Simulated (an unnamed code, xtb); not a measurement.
## C2H6BrFSi: which of two isomers lies lower

Structure a is `C[Si@@H](F)CBr`, a singlet and structure b is `C[Si@@H](Br)CF`, a singlet. Both are isolated molecules in the gas phase, relaxed with r2SCAN-D4/def2-SVP; the shapes shown needn't be the lowest conformers.

a (Å):

```xyz
11

C     2.1125   -0.1230   -0.7438
C    -0.3382   -1.9659   -0.3328
Br   -0.1136   -1.9158    1.6182
F     0.0175   -0.4028   -2.6432
Si    0.2912   -0.3354   -1.0321
H     2.4758    0.8129   -1.1969
H     2.3376   -0.0929    0.3335
H     2.6770   -0.9580   -1.1893
H    -0.5245    0.7818   -0.4853
H    -1.4079   -2.1352   -0.5237
H     0.2245   -2.8390   -0.6953
```

b (Å):

```yaml
atoms:
  - { symbol: C, position_ang: [0.5166, 1.3663, 1.3505] }
  - { symbol: C, position_ang: [-0.0204, -0.3746, -1.1235] }
  - { symbol: Br, position_ang: [0.7056, -2.0009, 1.6936] }
  - { symbol: F, position_ang: [0.1470, 0.7952, -1.8703] }
  - { symbol: Si, position_ang: [1.0357, -0.1714, 0.4370] }
  - { symbol: H, position_ang: [-0.5212, 1.2813, 1.7085] }
  - { symbol: H, position_ang: [0.5750, 2.2232, 0.6588] }
  - { symbol: H, position_ang: [1.1670, 1.5689, 2.2148] }
  - { symbol: H, position_ang: [2.4759, -0.1278, 0.0601] }
  - { symbol: H, position_ang: [-1.0919, -0.4953, -0.8796] }
  - { symbol: H, position_ang: [0.2840, -1.2419, -1.7360] }
```

Question: Estimate which is lower in electronic energy at CCSD(T)/def2-SVP + ΔMP2/def2-TZVPP, and by roughly how much.

Answer: The CCSD(T)/def2-SVP + ΔMP2/def2-TZVPP calculation puts structure a lower, by 23.0 kcal/mol.

Level by level:

```json
{"level": "GFN2-xTB", "geometry": "GFN2-xTB", "E(b) − E(a) (kcal/mol)": "+11.6", "departure from the last row (kcal/mol)": "−11.3", "job, with rough time for the two": "optimisation"}
{"level": "HF/STO-3G", "geometry": "GFN2-xTB", "E(b) − E(a) (kcal/mol)": "−10.0", "departure from the last row (kcal/mol)": "−33.0", "job, with rough time for the two": "single point, 2.9 s"}
{"level": "r2SCAN-D4/def2-SVP//GFN2-xTB", "geometry": "GFN2-xTB", "E(b) − E(a) (kcal/mol)": "+17.7", "departure from the last row (kcal/mol)": "−5.2", "job, with rough time for the two": "single point, 11 s"}
{"level": "r2SCAN-D4/def2-SVP", "geometry": "r2SCAN-D4/def2-SVP", "E(b) − E(a) (kcal/mol)": "+17.3", "departure from the last row (kcal/mol)": "−5.7", "job, with rough time for the two": "optimisation, 69 s"}
{"level": "HF/def2-SVP", "geometry": "r2SCAN-D4/def2-SVP", "E(b) − E(a) (kcal/mol)": "+16.6", "departure from the last row (kcal/mol)": "−6.4", "job, with rough time for the two": "part of the CCSD(T) run"}
{"level": "MP2/def2-SVP", "geometry": "r2SCAN-D4/def2-SVP", "E(b) − E(a) (kcal/mol)": "+19.7", "departure from the last row (kcal/mol)": "−3.2", "job, with rough time for the two": "part of the CCSD(T) run"}
{"level": "CCSD(T)/def2-SVP", "geometry": "r2SCAN-D4/def2-SVP", "E(b) − E(a) (kcal/mol)": "+18.4", "departure from the last row (kcal/mol)": "−4.6", "job, with rough time for the two": "single point"}
{"level": "CCSD(T)/def2-SVP + ΔMP2/def2-TZVPP", "geometry": "r2SCAN-D4/def2-SVP", "E(b) − E(a) (kcal/mol)": "+23.0", "departure from the last row (kcal/mol)": "", "job, with rough time for the two": "single point, 2.6 min"}
```

As drawn, b has 1 Br–Si, 1 C–F in place of 1 F–Si, 1 C–Br.

HF/STO-3G puts the two in the other order. The largest departure from CCSD(T)/def2-SVP + ΔMP2/def2-TZVPP is that of HF/STO-3G, 33.0 kcal/mol. The last row adds to CCSD(T) the change of the MP2 difference between the two basis sets, here +4.6 kcal/mol, a large step that makes the value less sure.

With thermal terms from frequencies at re-optimised GFN2-xTB minima (ideal gas, soft modes damped towards free rotors, one conformer each, 298.15 K, 1 atm): the zero-point term adds +0.2 kcal/mol; ΔH is +23.2 and ΔG +23.1 kcal/mol.

The correlated steps freeze 17 core orbitals; the filled d shell of Br is correlated, in a basis made for valence electrons. Programs: unnamed code, xtb 6.7.1; the last row on 2 threads of Intel(R) Xeon(R) Processor @ 2.50GHz (Skylake/Cascade Lake) on a shared host.

Wall-clock times with 11 atoms in the input: unnamed code (10 runs), 1.1 to 52 s each. They ran on 2 threads of Intel Xeon at 2.5 GHz (Skylake/Cascade Lake). The machines were shared, so the times are rough. The unnamed code was a development build.
